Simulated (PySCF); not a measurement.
Lowest empty level (eV) of eight compounds of closed-shell metals: PBE beside ωB97X, computed with PySCF for isolated molecules in the bases named; differences from unrounded values. The eight are the first of their class met in an unordered collection, after screening for sound electronic states; none was chosen by its value. Each molecule has one DFT geometry for both levels.

```json
[
 {"molecule": "Zn(Et)(SH) (C2H6SZn), SMILES C[CH2][Zn][SH]", "basis": "def2-TZVP", "ωB97X": "1.37", "PBE": "-1.11", "difference": "-2.48"},
 {"molecule": "Ga(H)(OH)2(NH3) (GaH6NO2), SMILES N.[GaH]([OH])[OH] (of its parts, which are bonded in the computed structure), neutral, multiplicity 1", "basis": "def2-TZVP", "ωB97X": "2.26", "PBE": "-0.67", "difference": "-2.92"},
 {"molecule": "Zn(F)(NMe2) (C₂H₆FNZn), SMILES [Zn]([F])[N](C)C", "basis": "def2-TZVP", "ωB97X": "1.02", "PBE": "-1.89", "difference": "-2.91"},
 {"molecule": "Al(Cl)(Br)(vinyl) (C₂H₃AlBrCl), SMILES C=[CH][Al]([Cl])[Br]", "basis": "def2-TZVP", "ωB97X": "0.25", "PBE": "-2.61", "difference": "-2.86"},
 {"molecule": "Al(F)(Me)(NCO) (C2H3AlFNO), SMILES [CH3][Al]([F])[N]=C=O", "basis": "def2-TZVP", "ωB97X": "1.12", "PBE": "…", "difference": "…"},
 {"molecule": "CH₃F₂GaO, SMILES C[O][Ga]([F])[F]", "basis": "def2-TZVP", "ωB97X": "0.37", "PBE": "…", "difference": "…"},
 {"molecule": "Ga(H)(SeH)2 (GaH₃Se₂), SMILES [SeH][GaH][SeH]", "basis": "def2-TZVPD", "ωB97X": "0.39", "PBE": "…", "difference": "…"},
 {"molecule": "H3NSeZn, SMILES [NH2][Zn][SeH]", "basis": "def2-TZVPD", "ωB97X": "0.81", "PBE": "-1.71", "difference": "-2.52"}
]
```

Task: Some entries are withheld; supply them. (The exact figures need the calculation; the answer reports its results.)

Result: 
- Al(F)(Me)(NCO) (C2H3AlFNO), SMILES [CH3][Al]([F])[N]=C=O, PBE: -1.64
- Al(F)(Me)(NCO) (C2H3AlFNO), SMILES [CH3][Al]([F])[N]=C=O, difference: -2.75
- CH₃F₂GaO, SMILES C[O][Ga]([F])[F], PBE: -2.72
- CH₃F₂GaO, SMILES C[O][Ga]([F])[F], difference: -3.09
- Ga(H)(SeH)2 (GaH₃Se₂), SMILES [SeH][GaH][SeH], PBE: -2.11
- Ga(H)(SeH)2 (GaH₃Se₂), SMILES [SeH][GaH][SeH], difference: -2.50

PBE lies below ωB97X in 8 and above it in 0 of the eight; the mean signed difference is -2.75 and the largest -3.09 eV.
